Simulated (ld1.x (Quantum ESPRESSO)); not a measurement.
# Building the TM potential for U (Z = 92) (PBE, scalar-relativistic).

uranium (U), norm-conserving Troullier–Martins (Kleinman–Bylander form), made with ld1.x (Quantum ESPRESSO) 7.5 (PBE, scalar-relativistic). Core [Xe] 4f14 5d10, reference 5f2 6s2 6p6 6d2 7s2 7p0. Waves: 6s (bound): rc 2.00 bohr; 6p (bound): rc 1.95 bohr; 5f (bound): rc 1.05 bohr; 6d (bound): rc 2.55 bohr. Local part: the d channel. Core correction: a·sin(br)/r model core inside 0.95 bohr.

Occupied shells without a wave of their own: 7s. They enter only through the test configuration that unscreens the potential, and ld1.x also counts them in the model core charge.

What the tests gave:

* Cutoffs needed: 160 Ry and 180 Ry (the cutoffs (Ry, on a coarse ladder) from which the occupation-weighted sum of valence levels, in a spherical-Bessel basis at the reference potential, stays within 10 and 1 mRy of its value at 400 Ry)
* Ghost test: no extra level below or beside the all-electron valence levels (s, p, f, d tested) (spherical-Bessel basis up to 400 Ry, 20 bohr box)
* Largest excitation error: -2114 meV (all-electron minus pseudo) for 5f3 6s2 6p6 6d1 7s0 7p0, out of 7 test configurations

The potential misses its own reference levels by up to 0.6 eV. ld1.x takes every shell without a wave as core, so the model core holds the 7s electrons as well and exchange and correlation see them twice. This cancels in the reference configuration, but the file is broken for other ones, and its errors say nothing about a proper core correction.

Generation and tests took about 4.7 s on one core of a shared server CPU.
